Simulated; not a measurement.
Q: The mean radii <r> (bohr) of the occupied orbitals of an atom or ion are listed with their occupations. All-electron calculation, scalar-relativistic Kohn-Sham, B86b exchange with PBE correlation, spin-polarised, spherical densities, point nucleus. Program: a radial shooting solver on a logarithmic mesh with Libxc functionals.

orbital  occ.      <r>
1s down     1  0.01081
1s up       1  0.01081
2s up       1  0.04540
2s down     1  0.04540
2p up       3  0.04466
2p down     3  0.04466
3s up       1   0.1180
3s down     1   0.1180
3p up       3   0.1263
3p down     3   0.1263
3d up       5   0.1159
3d down     5   0.1159
4s up       1   0.2523
4s down     1   0.2523
4p up       3   0.2795
4p down     3   0.2795
4d up       5   0.2885
4d down     5   0.2885
4f up       7   0.2759
4f down     7   0.2759
5s up       1   0.5033
5s down     1   0.5027
5p up       3   0.5757
5p down     3   0.5751
5d up       5   0.6508
5d down     5   0.6506
6s up       1    1.013
6s down     1    1.017
5f up       7   0.7859
5f down     3   0.7890
6p up       3    1.203
6p down     3    1.210

Name the element and its charge. Open shells, if any, are filled with parallel spins first.

A: Z = 106, seaborgium, charge +10: Sg10+ in [Rn] 5f10. The 1s radius gives Z: for a bare nucleus <r> = (2 gamma + 1)/(2Z) with gamma = sqrt(1 - (Z/c)^2), 0.0107 bohr for Z = 106, and screening makes it slightly larger (0.01081 here). The occupations add up to 96, and the charge is Z minus that.

The run behind this took 0.49 s on one thread (processor not recorded).
